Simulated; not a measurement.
Results of a calculation; reference values are marked as such.
Os2+, configuration [Xe] 4f14 5d6. Code: a radial shooting solver on a logarithmic mesh with Libxc functionals. Model: Dirac Kohn-Sham, PBE, spin-unpolarised, spherical densities, finite nucleus; open shells fill j = l - 1/2 first; Fermi nuclear charge, rms radius 5.4126 fm.

Unscreened Slater integrals over Kohn-Sham orbitals (eV). Large and small components are both included. Empty in this configuration: 6s1/2.

| integral | value |
|---|---|
| F0(5d5/2,5d5/2) | 14.271 |
| F2(5d5/2,5d5/2) | 7.3432 |
| F4(5d5/2,5d5/2) | 4.8255 |
| F0(5d5/2,5d3/2) | 14.505 |
| F2(5d5/2,5d3/2) | 7.4612 |
| G2(5d5/2,5d3/2) | 7.4531 |
| G4(5d5/2,5d3/2) | 4.9006 |
| F0(5d5/2,5p3/2) | 16.509 |
| F2(5d5/2,5p3/2) | 8.0119 |
| G1(5d5/2,5p3/2) | 9.5606 |
| G3(5d5/2,5p3/2) | 5.8845 |
| F0(5d5/2,4f7/2) | 18.609 |
| F2(5d5/2,4f7/2) | 4.1444 |
| F4(5d5/2,4f7/2) | 1.9091 |
| G1(5d5/2,4f7/2) | 1.4392 |
| G3(5d5/2,4f7/2) | 1.3014 |
| G5(5d5/2,4f7/2) | 1.0265 |
| F0(5d5/2,6s1/2) | 10.726 |
| G2(5d5/2,6s1/2) | 2.9888 |
| F0(5d3/2,5d3/2) | 14.751 |
| F2(5d3/2,5d3/2) | 7.5976 |
| F0(5d3/2,5p3/2) | 16.887 |
| F2(5d3/2,5p3/2) | 8.3274 |
| G1(5d3/2,5p3/2) | 10.112 |
| G3(5d3/2,5p3/2) | 6.2242 |
| F0(5d3/2,4f7/2) | 19.173 |
| F2(5d3/2,4f7/2) | 4.4216 |
| G3(5d3/2,4f7/2) | 1.4233 |
| G5(5d3/2,4f7/2) | 1.1191 |
| F0(5d3/2,6s1/2) | 10.807 |
| G2(5d3/2,6s1/2) | 2.7972 |
| F0(5p3/2,5p3/2) | 20.407 |
| F2(5p3/2,5p3/2) | 10.987 |
| F0(5p3/2,4f7/2) | 25.157 |
| F2(5p3/2,4f7/2) | 7.7620 |
| G2(5p3/2,4f7/2) | 3.1280 |
| G4(5p3/2,4f7/2) | 2.5883 |
| F0(5p3/2,6s1/2) | 11.426 |
| G1(5p3/2,6s1/2) | 1.0017 |
| F0(4f7/2,4f7/2) | 44.598 |
| F2(4f7/2,4f7/2) | 21.811 |
| F4(4f7/2,4f7/2) | 13.814 |
| F6(4f7/2,4f7/2) | 9.9765 |
| F0(4f7/2,6s1/2) | 12.165 |
| G3(4f7/2,6s1/2) | 0.37105 |
| F0(6s1/2,6s1/2) | 9.2865 |

The calculation behind this took 0.15 s of wall time on one thread (processor not recorded).
